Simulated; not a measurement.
Results of a calculation; reference values are marked as such.
All-electron atom: Fm6+ in [Rn] 5f8 (the NIST ground configuration).

Level of theory: scalar-relativistic Kohn-Sham, PBE, spin-unpolarised, spherical densities, finite nucleus; Fermi nuclear charge, rms radius 5.89 fm (estimated from 0.836 A^(1/3) + 0.57 fm) (a radial shooting solver on a logarithmic mesh with Libxc functionals).

Energy parts (eV):
total: -943808.24
kinetic: 1153212.37
electron-nucleus: -2420903.51
Hartree: 338763.74
exchange-correlation: -14880.84

Orbitals (lengths in bohr, moments of r in powers of bohr; <r^-3> diverges for s and p1/2; r(max) is where P^2 peaks; r(90%) holds 90 % of the orbital's charge):
\begin{tabular}{lrrrrr}
orbital & occ. & eigenvalue (eV) & <r^-3> & r(90%) & r(max) \\ \hline
1s & 2 & -142648.8 & - & 0.0225 & 0.006920 \\
2s & 2 & -27638.65 & - & 0.0790 & 0.04225 \\
2p & 6 & -22236.59 & 68320 & 0.0789 & 0.03708 \\
3s & 2 & -7227.080 & - & 0.191 & 0.1203 \\
3p & 6 & -5755.503 & 17130 & 0.204 & 0.1253 \\
3d & 10 & -4638.437 & 1750 & 0.193 & 0.1029 \\
4s & 2 & -1993.067 & - & 0.399 & 0.2669 \\
4p & 6 & -1513.907 & 4709 & 0.439 & 0.2894 \\
4d & 10 & -1088.266 & 445.7 & 0.464 & 0.2919 \\
4f & 14 & -657.9910 & 102.9 & 0.467 & 0.2495 \\
5s & 2 & -526.2147 & - & 0.796 & 0.5427 \\
5p & 6 & -371.9108 & 1226 & 0.908 & 0.6074 \\
5d & 10 & -225.0155 & 98.97 & 1.06 & 0.6752 \\
5f & 8 & -88.6205 & 14.05 & 1.48 & 0.7991 \\
6s & 2 & -139.7334 & - & 1.67 & 1.113 \\
6p & 6 & -99.1315 & 238.1 & 2.02 & 1.316 \\
\end{tabular}

The highest occupied level is 5f at -88.621 eV. For comparison, the ionisation energy in NIST's Atomic Spectra Database is 93 eV (theoretical). In exact Kohn-Sham theory the highest level is minus the ionisation energy, but local and semilocal functionals leave it too shallow, through self-interaction and a potential that decays too fast; potentials with the right tail come closer. The electron density at the nucleus is 1.368e+07 e/bohr^3 (large components only). The density falls to 0.001 e/bohr^3 at r = 2.94 bohr.

Beside tabulated values, note that spin-unpolarised runs miss the spin-polarisation part of the exchange energy of open shells, and scalar-relativistic runs lack spin-orbit coupling.

Timing: the run behind this took 0.13 s of wall time on one thread (processor not recorded).
